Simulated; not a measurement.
Task: Species: Ac II. Configuration: [Hg] 6p5.5 7s2 6d0.5 (fractional occupations, a model configuration). Calculated with a radial shooting solver on a logarithmic mesh with Libxc functionals: non-relativistic Kohn-Sham, B86b exchange with PBE correlation, spin-polarised, spherical densities, point nucleus; open shells are filled with parallel spins first (spin-orbit coupling, left out, can overturn this in heavy ions); relativity is left out, which matters for an element this heavy. Some entries of the table are withheld. Estimate them.

| orbital | occ. | eigenvalue (hartree) | r(max) (bohr) | <r^2> (bohr^2) |
|---|---|---|---|---|
| 1s up | 1 | -3445.788 | 0.01128 | 0.0003858 |
| 1s down | 1 | -3445.787 | 0.01128 | 0.0003858 |
| 2s up | 1 | -593.2651 | 0.06111 | 0.005941 |
| 2s down | 1 | -593.2644 | 0.06111 | 0.005941 |
| 2p up | 3 | -573.2434 | 0.04731 | 0.004367 |
| 2p down | 3 | -573.2426 | 0.04731 | 0.004367 |
| 3s up | 1 | -147.7181 | 0.1656 | 0.03601 |
| 3s down | 1 | -147.7175 | 0.1656 | 0.03601 |
| 3p up | 3 | -138.0078 | 0.1552 | 0.03291 |
| 3p down | 3 | -138.0072 | 0.1552 | 0.03291 |
| 3d up | 5 | -119.8741 | 0.1212 | 0.02500 |
| 3d down | 5 | -119.8734 | 0.1212 | 0.02500 |
| 4s up | 1 | -36.53833 | 0.3629 | 0.1642 |
| 4s down | 1 | -36.53744 | 0.3629 | 0.1642 |
| 4p up | 3 | -32.12052 | 0.3600 | 0.1656 |
| 4p down | 3 | -32.11955 | 0.3600 | 0.1656 |
| 4d up | 5 | -23.90670 | 0.3482 | 0.1663 |
| 4d down | 5 | -23.90563 | 0.3482 | 0.1663 |
| 4f up | 7 | -12.59440 | 0.2986 | 0.1622 |
| 4f down | 7 | -12.59329 | 0.2986 | 0.1621 |
| 5s up | 1 | -8.04667 | 0.7575 | 0.7182 |
| 5s down | 1 | -8.04404 | 0.7576 | 0.7182 |
| 5p up | 3 | -6.39371 | 0.7843 | 0.7927 |
| 5p down | 3 | -6.39110 | 0.7844 | 0.7925 |
| 5d up | 5 | -3.54477 | 0.8543 | 1.026 |
| 5d down | 5 | -3.54151 | 0.8543 | 1.024 |
| 6s up | 1 | -1.50075 | 1.641 | 3.539 |
| 6s down | 1 | -1.48096 | 1.637 | 3.529 |
| 6p up | 3 | -1.04159 | 1.800 | 4.454 |
| 6p down | 2.5 | -1.02006 | 1.796 | 4.457 |
| 6d up | 0.5 | (1) | 2.343 | 8.989 |
| 6d down | 0 | (2) | 2.354 | 9.276 |
| 7s up | 1 | (3) | (4) | 19.92 |
| 7s down | 1 | (5) | (6) | 20.34 |

Result: 
(1) 6d up eigenvalue (hartree): -0.39422
(2) 6d down eigenvalue (hartree): -0.37567
(3) 7s up eigenvalue (hartree): -0.32114
(4) 7s up r(max) (bohr): 3.873
(5) 7s down eigenvalue (hartree): -0.31422
(6) 7s down r(max) (bohr): 3.910

Timing: the run behind this took 0.35 s on one thread (processor not recorded).
